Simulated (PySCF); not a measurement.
**Computed structure and properties of [Ac(H2O)3]3+**

System: [Ac(H2O)3]3+ (singlet); start: displaced along the imaginary mode (D3). Method: PySCF 2.14.0, RKS PBE0, Ac Stuttgart RSC 1997 with ECP60, O def2-SVP, H def2-SVP; non-relativistic Hamiltonian with scalar-relativistic core potentials where named; density fitting; no spin-orbit coupling.

Input of the relaxation:

```python
mol = gto.M(atom='''
Ac     0.00000     0.00000    -0.00000
O      2.49189     0.00001    -0.00000
H      3.10776    -0.24998     0.76760
H      3.10776     0.25002    -0.76760
O     -1.24596     2.15804     0.00000
H     -1.33739     2.81639     0.76760
H     -1.77040     2.56639    -0.76760
O     -1.24594    -2.15805    -0.00000
H     -1.77037    -2.56641     0.76760
H     -1.33736    -2.81641    -0.76760''',
    basis={'Ac': 'Stuttgart RSC 1997', 'O': 'def2-SVP', 'H': 'def2-SVP'},
    ecp={'Ac': 'Stuttgart RSC 1997'},
    charge=3, spin=0)
mf = dft.RKS(mol, xc='PBE0')
mf.grids.atom_grid = (50, 194)  # f atoms: unpruned, at least (60, 302)
mf = mf.density_fit()  # fitting sets: Ac AutoAux, O def2-universal-JKFIT, H def2-universal-JKFIT
mf.conv_tol = 1e-08; mf.max_cycle = 55
mf.kernel(dm0)  # dm0: converged density of the start geometry
# quasi-Newton relaxation in Cartesian coordinates to a largest gradient under 0.00045 Eh/bohr, steps kept in the point group
```

Run from Python with OMP_NUM_THREADS=4; the lines above give its settings. Where DIIS fails, smearing, a level shift and second-order steps follow.
It took 3.5 min on 4 threads of Arm Neoverse V1 (shared host), from the converged density of the start.

Course of the relaxation:

| step | energy above end (eV) | largest force component within the symmetry (eV/Å) |
| --- | --- | --- |
| 0 | 0.2233 | 1.198 |
| 1 | 0.0705 | 0.172 |
| 2 | 0.0664 | 0.032 |
| 3 | 0.0633 | 0.171 |
| 4 | 0.0601 | 0.220 |
| 5 | 0.0509 | 0.196 |
| 6 | 0.0406 | 0.025 |
| 7 | 0.0353 | 0.112 |
| 21 | 0.0010 | 0.014 |
| 22 | 0.0007 | 0.029 |
| 23 | 0.0005 | 0.040 |
| 24 | 0.0003 | 0.022 |
| 25 | 0.0001 | 0.017 |
| 26 | 0.0000 | 0.004 |
(The steps between are left out.)

Relaxed geometry (D3):

```xyz
10

Ac    0.0000    0.0000    0.0000
O     2.4816    0.0000    0.0000
H     3.0972   -0.7478    0.1762
H     3.0971    0.7478   -0.1762
O    -1.2408    2.1492    0.0000
H    -0.9010    3.0561    0.1762
H    -2.1962    2.3083   -0.1762
O    -1.2408   -2.1492    0.0000
H    -2.1961   -2.3083    0.1762
H    -0.9010   -3.0561   -0.1762
```

| contact | Å |
| --- | --- |
| Ac1–O2 (H2O) | 2.482 |
| Ac1–O5 (H2O) | 2.482 |
| Ac1–O8 (H2O) | 2.482 |

On the finer grid (75, 302):

```yaml
HOMO: -24.24 eV
LUMO: -15.62 eV
Dipole_about_the_centre_of_mass: 0.00 D
Set_of_Mulliken_populations_of_Ac1_outside_the_core_potential: s 4.11, p 12.09, d 10.54, f 0.22
D3_BJ_dispersion_energy_not_in_the_energies: -0.136 eV
```

```json
{"atom": "Ac1", "Mulliken (e)": "2.05", "Löwdin (e)": "1.64", "spin (e)": "0.00"}
{"atom": "O2", "Mulliken (e)": "-0.33", "Löwdin (e)": "0.05", "spin (e)": "0.00"}
{"atom": "H3", "Mulliken (e)": "0.32", "Löwdin (e)": "0.20", "spin (e)": "0.00"}
{"atom": "H4", "Mulliken (e)": "0.32", "Löwdin (e)": "0.20", "spin (e)": "0.00"}
{"atom": "O5", "Mulliken (e)": "-0.33", "Löwdin (e)": "0.05", "spin (e)": "0.00"}
{"atom": "H6", "Mulliken (e)": "0.32", "Löwdin (e)": "0.20", "spin (e)": "0.00"}
{"atom": "H7", "Mulliken (e)": "0.32", "Löwdin (e)": "0.20", "spin (e)": "0.00"}
{"atom": "O8", "Mulliken (e)": "-0.33", "Löwdin (e)": "0.05", "spin (e)": "0.00"}
{"atom": "H9", "Mulliken (e)": "0.32", "Löwdin (e)": "0.20", "spin (e)": "0.00"}
{"atom": "H10", "Mulliken (e)": "0.32", "Löwdin (e)": "0.20", "spin (e)": "0.00"}
```

On the grid (50, 194), as all that follows. Harmonic modes: a minimum within the noise of the softest modes; lowest -23 cm⁻¹ (negative: unstable), highest 3659 cm⁻¹, zero-point energy 1.994 eV.

Taking off one H2O (charge 0, singlet; the rest: singlet) in vacuum, both parts rigid, costs 3.23 eV; the small basis without counterpoise inflates it. Parting with an electron moved from the ligand to the metal can be far cheaper, even downhill.

Rigid scan of H2O along the line from its metal:

```tsv
distance to O2 (Å)	energy (eV)
2.18	0.543
2.28	0.208
2.38	0.045
2.48	0.000
2.58	0.035
2.68	0.121
2.88	0.374
```

One start shape was tried, so this needn't be the lowest isomer.
